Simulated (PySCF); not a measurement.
Compound: (EtZn-mu-NH2)2, C4H14N2Zn2 (singlet state).
Geometry (PBE0-D3(BJ)/def2-SVP, Å), atoms numbered from 1 in this order:
```
atom  x, y, z in Å
Zn1   -1.2077    0.7082   -0.4352
C2    -2.7183    1.3597   -1.5304
C3    -3.9549    0.4649   -1.4745
N4     0.6344    1.3063    0.1585
Zn5    1.1115   -0.5841    0.7636
C6     2.8054   -1.4862    1.2330
C7     4.0530   -0.6273    1.0395
N8    -0.8558   -1.0282    0.5760
H9    -2.3767    1.4678   -2.5768
H10   -2.9761    2.3855   -1.2098
H11   -3.7349   -0.5646   -1.8050
H12   -4.3576    0.3819   -0.4506
H13   -4.7827    0.8297   -2.1103
H14    0.5991    1.9701    0.9358
H15    1.2426    1.7584   -0.5252
H16    2.8897   -2.4185    0.6446
H17    2.7377   -1.8214    2.2847
H18    4.9867   -1.1536    1.3106
H19    4.1709   -0.2996   -0.0076
H20    4.0191    0.2912    1.6496
H21   -1.0975   -1.9007    0.1043
H22   -1.3519   -1.0846    1.4683
```

The closed-shell ground state was solved at several levels (PySCF, density fitting, gas phase, non-relativistic).

```json
{"level": "PBE/pcSseg-1 (pcSseg-2 on Zn)", "basis functions": "318", "total energy (Eh)": "-3828.3525", "HOMO (eV)": "-4.88", "LUMO (eV)": "-0.71", "gap (eV)": "4.17", "dipole (D)": "0.90"}
{"level": "PBE/pcJ-1 (pcSseg-1 on Zn)", "basis functions": "392", "total energy (Eh)": "-3827.9450", "HOMO (eV)": "-4.83", "LUMO (eV)": "-0.75", "gap (eV)": "4.08", "dipole (D)": "0.95"}
{"level": "B3LYP/pcSseg-1 (pcSseg-2 on Zn)", "basis functions": "318", "total energy (Eh)": "-3829.3625", "HOMO (eV)": "-5.85", "LUMO (eV)": "-0.19", "gap (eV)": "5.66", "dipole (D)": "0.93"}
{"level": "CAM-B3LYP/def2-SVPD", "basis functions": "300", "total energy (Eh)": "-3828.6096", "HOMO (eV)": "-7.43", "LUMO (eV)": "0.32", "gap (eV)": "7.75", "dipole (D)": "0.93"}
```

(1) What might PBE0/pcSseg-1 (pcSseg-2 on Zn) (318 basis functions) give for the same quantities?

(2) Over all these levels, which gives the widest orbital gap and which the narrowest?

(3) In the pcSseg-1 (pcSseg-2 on Zn) basis, how does the gap go with the fixed share of exact exchange?

(4) How far do the dipole and the HOMO energy spread over the levels?

Results:

(1) Total energy -3828.4157 Eh, HOMO -6.07 eV, LUMO 0.11 eV, gap 6.18 eV, dipole 0.95 D.

(2) CAM-B3LYP/def2-SVPD (range-separated hybrid) has the widest, 7.75 eV, and PBE/pcJ-1 (pcSseg-1 on Zn) (GGA) the narrowest, 4.08 eV. Functional and basis both differ between the two, so the spread mixes both effects.

(3) PBE (0 %) 4.17 eV; B3LYP (20 %) 5.66 eV; PBE0 (25 %) 6.18 eV. Each rise in the share widens the gap here.

(4) The dipole runs from 0.90 to 0.95 D (mean 0.93 D) and the HOMO from -7.43 to -4.83 eV.

Wall times with 22 atoms in the input: B3LYP/pcSseg-1 Zn:pcSseg-2 NMR shielding, 32 s; PBE/pcSseg-1 Zn:pcSseg-2 NMR shielding, 39 s; PBE/pcJ-1 Zn:pcSseg-1 indirect spin-spin coupling, 44 s; PBE0/pcSseg-1 Zn:pcSseg-2 NMR shielding, 46 s; TDDFT CAM-B3LYP/def2-SVPD, 76 s. They ran on 2 threads of AMD EPYC 9R45. Each time covers all that its run computed. The hosts were shared with other jobs.
